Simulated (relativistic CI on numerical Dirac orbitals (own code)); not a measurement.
Method of calculation: Dirac-Coulomb-Breit CI, orbitals from a KLI potential per configuration, a model potential for QED, unscaled Slater integrals (own radial code, finite nucleus).

Configurations in the expansion (outside the closed core [Kr] 4d10): 4f¹⁴5s²5p⁶5d⁷, 4f¹⁴5s²5p⁶5d⁶5f, 4f¹⁴5s²5p⁵5d⁸, 4f¹⁴5s²5p⁶5d⁶5g, 4f¹⁴5s²5p⁶5d⁶6s, 4f¹⁴5s²5p⁵5d⁷5f, 4f¹⁴5s5p⁶5d⁸, 4f¹⁴5s²5p⁶5d⁵5f6s, 4f¹⁴5s²5p⁶5d⁶6p, 4f¹⁴5s²5p⁵5d⁷5g, 4f¹⁴5s5p⁶5d⁷5f, 4f¹⁴5s²5p⁶5d⁵6s6p, 4f¹⁴5s²5p⁵5d⁷6s, 4f¹³5s²5p⁶5d⁸, 4f¹⁴5s²5p⁶5d⁵6s², 4f¹⁴5s²5p⁶5d⁴5f6s², 4f¹⁴5s²5p⁶5d⁴5g6s², 4f¹⁴5s²5p⁵5d⁵5f6s², 4f¹⁴5p⁶5d⁹, 4f¹⁴5p⁵5d¹⁰, 4f¹⁴5p⁵5d⁹5f. Double excitations out of closed p, d and f shells are left out; levels of such configurations are missing from the list, as are those of other unlisted configurations, and high levels can miss mixing partners. These lack a partner that the ground configuration has and come out too high: 4f¹⁴5s²5p⁵5d⁷5g, 4f¹⁴5s²5p⁵5d⁷6s, 4f¹³5s²5p⁶5d⁸.

At this charge energies of transitions that change n are usually good to better than 1 %, and those within a shell (Δn = 0) to a few per cent. Terms inside the open d or f shell come out 10 to 20 % too wide with unscaled integrals.

Outline of the computed level scheme of Mc XLI. Lowest level of each configuration: 4f¹⁴5s²5p⁶5d⁷ ⁴F9/2 at 0.000 eV; 4f¹⁴5s²5p⁶5d⁶5f ⁴G°9/2 at 217.154 eV; 4f¹⁴5s²5p⁵5d⁸ ⁴G°11/2 at 223.808 eV.

Some strong electric-dipole decays among the lowest 45 levels: 4f¹⁴5s²5p⁵5d⁸ ⁴D°7/2 → 4f¹⁴5s²5p⁶5d⁷ ⁴F9/2 (4.5e+11 s⁻¹); 4f¹⁴5s²5p⁵5d⁸ ⁴F°9/2 → 4f¹⁴5s²5p⁶5d⁷ ⁴F9/2 (2.0e+10 s⁻¹); 4f¹⁴5s²5p⁵5d⁸ ²D°5/2 → 4f¹⁴5s²5p⁶5d⁷ ²D5/2 (1.6e+10 s⁻¹); 4f¹⁴5s²5p⁶5d⁶5f ²D°3/2 → 4f¹⁴5s²5p⁶5d⁷ ²D5/2 (1.5e+10 s⁻¹); 4f¹⁴5s²5p⁶5d⁶5f ²F°7/2 → 4f¹⁴5s²5p⁶5d⁷ ⁴F9/2 (1.4e+10 s⁻¹); 4f¹⁴5s²5p⁵5d⁸ ²D°5/2 → 4f¹⁴5s²5p⁶5d⁷ ²P3/2 (1.2e+10 s⁻¹); 4f¹⁴5s²5p⁵5d⁸ ⁴D°7/2 → 4f¹⁴5s²5p⁶5d⁷ ²D5/2 (8.3e+09 s⁻¹); 4f¹⁴5s²5p⁵5d⁸ ⁴G°11/2 → 4f¹⁴5s²5p⁶5d⁷ ⁴F9/2 (4.6e+09 s⁻¹).

LS names give the leading component of a level, which can be under half, so a name can repeat, a term be missing and a line seem to break the LS rules.

The calculation behind this took 6.6 s on one thread of AMD EPYC 9R45 (Zen 5). The host was shared, so the time is rough.
